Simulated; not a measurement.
B2C2⁺. Total charge 1; doublet. Geometry PBE0-D4/def2-TZVP, that of the neutral singlet; atoms count from 1.

```xyz
4

B     0.928   -0.266    0.778
B    -0.928    0.266   -0.778
C    -0.546   -0.005    0.649
C     0.546    0.005   -0.649
```

The charge 1 doublet is spin-contaminated (final ⟨S²⟩ up to 0.97, 0.75 for a pure state). The structure comes from a short search, and lower isomers may exist.

(1) Estimate the Mulliken populations from the PBE0/def2-TZVP orbitals of the program.

(2) Where does the spin sit?

(3) And the Mayer bond orders between bonded heavy atoms (over 0.3)?

Answers

(1) 
```
atom  charge (e)  spin (α − β)
  B1        0.32          0.85
  B2        0.43         -0.37
  C3        0.13          0.26
  C4        0.13          0.26
```
Mulliken values and Mayer orders depend strongly on the basis.

(2) Summed by element: B 0.48, C 0.52, of 1 unpaired in all. Largest on single atoms: B1 0.85, B2 -0.37, C3 0.26.

(3) B1–C3 1.08 (1.50 Å); B1–C4 1.08 (1.50 Å); B2–C3 1.38 (1.50 Å); B2–C4 1.38 (1.50 Å); C3–C4 0.95 (1.70 Å). Values over 0.3 also appear between atoms too far apart for a bond (B1–B2 0.35 at 2.48 Å); they arise where an orbital or an unpaired electron spreads over both atoms.
